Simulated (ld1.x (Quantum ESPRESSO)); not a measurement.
Pseudopotential generation for Sb (Z = 51): PAW, LDA (PZ), scalar-relativistic.

ld1.x (Quantum ESPRESSO) 7.5 input, shortened:

```
&input
   title='Sb', zed=51., rel=1, dft='PZ', iswitch=3,
   config='[Kr] 4d10 5s2 5p3'
 /
 &inputp
   pseudotype=3, lpaw=.true., tm=.true., lloc=-1, rcloc=1.90,
   nlcc=.true., rcore=0.95,
   which_augfun='PSQ', rmatch_augfun_nc=.true.
 /
6
5S  1  0   2.00   0.00  1.45  1.60  0.0
5S  1  0   0.00  -0.40  1.45  1.60  0.0
5P  2  1   3.00   0.00  1.95  2.35  0.0
5P  2  1   0.00   1.80  1.95  2.35  0.0
4D  3  2  10.00   0.00  0.95  1.10  0.0
4D  3  2   0.00  -1.50  0.95  1.10  0.0
 &test
   configts(1)='4d10 5s2 5p3'
 /
```

All-electron outer shells of the reference configuration (LDA (PZ), scalar-relativistic, ld1.x):

| shell | level (eV) | outermost node (bohr) | outermost maximum (bohr) |
| --- | --- | --- | --- |
| 4s | -148.49 | 0.39 | 0.73 |
| 4p | -101.60 | 0.39 | 0.76 |
| 4d | -33.55 | 0.38 | 0.84 |
| 5s | -13.09 | 0.95 | 1.88 |
| 5p | -5.00 | 1.04 | 2.32 |

(1) Does the generator finish with these settings?

## Answers

(1) No. ld1.x (Quantum ESPRESSO) 7.5 stopped with "run_pseudo: Errors in PS-KS equation": the pseudo-atom solver did not find the valence states with the expected number of nodes, which is the usual sign of a ghost state. Before that it printed "Warning: n=1, l=0 expected 0 nodes, found 1".

Time and hardware: the calculation behind this lasted 0.86 s of wall time on one thread (processor not recorded).
